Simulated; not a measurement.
Species: Fm60+. Configuration: [Kr] 4d4.

All-electron calculation, scalar-relativistic Kohn-Sham, PBE, spin-unpolarised, spherical densities, point nucleus. Program: a radial shooting solver on a logarithmic mesh with Libxc functionals.

Energy parts (eV):
| part | energy |
|---|---|
| total | -866397.16 |
| kinetic | 1082127.07 |
| electron-nucleus | -2093217.71 |
| Hartree | 155766.59 |
| exchange-correlation | -11073.10 |

Orbitals (lengths in bohr, moments of r in powers of bohr):
| orbital | occ. | eigenvalue (eV) | <r^2> |
|---|---|---|---|
| 1s | 2 | -146454.6 | 0.0002038 |
| 2s | 2 | -31080.63 | 0.003009 |
| 2p | 6 | -25596.13 | 0.002839 |
| 3s | 2 | -10499.84 | 0.01895 |
| 3p | 6 | -8993.546 | 0.02094 |
| 3d | 10 | -7900.306 | 0.01740 |
| 4s | 2 | -4882.632 | 0.07550 |
| 4p | 6 | -4335.604 | 0.08582 |
| 4d | 4 | -3901.308 | 0.08558 |

The highest occupied level is 4d at -3901.3 eV. The density falls to 0.001 e/bohr^3 at r = 0.76 bohr.

Timing: the calculation behind this took 0.11 s of wall time on one thread (processor not recorded).
